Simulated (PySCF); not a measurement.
NMR parameters of (Et2Ga-mu-CCH)2

(Et2Ga-mu-CCH)2, C12H22Ga2, point group C1.

Geometry:
```
atom   x (Å)   y (Å)   z (Å)
 Ga1   1.198   0.937   0.334
  C2   1.394   2.509  -0.848
  C3   0.283   2.700  -1.871
  C4   2.427   0.246   1.723
  C5   3.693  -0.385   1.159
  C6  -0.754   1.025   1.158
  C7  -1.319   1.693   2.020
 Ga8  -1.206  -0.571  -0.175
  C9  -2.419   0.119  -1.585
 C10  -3.670  -0.737  -1.759
 C11  -1.468  -2.175   0.955
 C12  -0.391  -2.425   2.001
 C13   0.752  -0.721  -0.941
 C14   1.474  -1.384  -1.680
 H15   2.373   2.407  -1.348
 H16   1.477   3.391  -0.189
 H17  -0.698   2.820  -1.384
 H18   0.202   1.834  -2.546
 H19   0.445   3.592  -2.500
 H20   1.874  -0.472   2.347
 H21   2.672   1.101   2.378
 H22   4.280   0.330   0.559
 H23   3.459  -1.240   0.503
 H24   4.360  -0.760   1.953
 H25  -1.816   2.277   2.776
 H26  -2.686   1.156  -1.325
 H27  -1.849   0.177  -2.527
 H28  -4.263  -0.795  -0.832
 H29  -4.338  -0.339  -2.542
 H30  -3.425  -1.773  -2.044
 H31  -2.460  -2.074   1.429
 H32  -1.548  -3.032   0.263
 H33   0.602  -2.542   1.537
 H34  -0.319  -1.588   2.713
 H35  -0.585  -3.338   2.589
 H36   2.104  -1.962  -2.335
```

GIAO calculations in PySCF on the PBE0-D3(BJ)/def2-SVP structure: isolated species, non-relativistic, equivalent atoms averaged; basis pcSseg-1 (pcSseg-2 on Ga).

Question: Give the isotropic shieldings (ppm) with PBE0.

Answer: 
```tsv
atoms	environment	PBE0
Ga1/Ga8	Ga bonded to 4 C	1427
C7/C14	carbon bonded to C, H	55.7
C6/C13	carbon bonded to C, 2 Ga	88.6
C2/C4/C9/C11	carbon bonded to C, Ga, 2 H	171.9
C3/C5/C10/C12	carbon bonded to C, 3 H	172.0
H25/H36	hydrogen on a carbon bonded to C	28.55
H17/H18/H19/H22/H23/H24/H28/H29/H30/H33/H34/H35	hydrogen on a carbon bonded to C	30.04
H15/H16/H20/H21/H26/H27/H31/H32	hydrogen on a carbon bonded to C, Ga	30.57
HOMO–LUMO gap (eV)	–	5.78
```

Question: And the chemical shifts, against references computed in the same way?

Answer: 
```csv
atoms,"nucleus, reference",PBE0
Ga1/Ga8,"⁷¹Ga, [Ga(H2O)6]3+",390
C7/C14,"¹³C, TMS",128.7
C6/C13,"¹³C, TMS",95.8
C2/C4/C9/C11,"¹³C, TMS",12.5
C3/C5/C10/C12,"¹³C, TMS",12.4
H25/H36,"¹H, TMS",2.72
H17/H18/H19/H22/H23/H24/H28/H29/H30/H33/H34/H35,"¹H, TMS",1.23
H15/H16/H20/H21/H26/H27/H31/H32,"¹H, TMS",0.70
```

Relativistic effects, spin–orbit coupling among them, are left out; they matter for Ga and for the light atoms bonded to it. The averaged Ga atoms aren't alike in the static structure (σ from 1415 to 1440 ppm); the average presumes fast exchange among these sites.

Time and hardware: the PBE0/pcSseg-1 Ga:pcSseg-2 NMR shielding run behind this (36 atoms in its input) took 2.4 min on 2 threads of Intel Xeon 6975P-C, with a peak memory of 4.5 GiB. The host was shared with other jobs, which can slow a run.
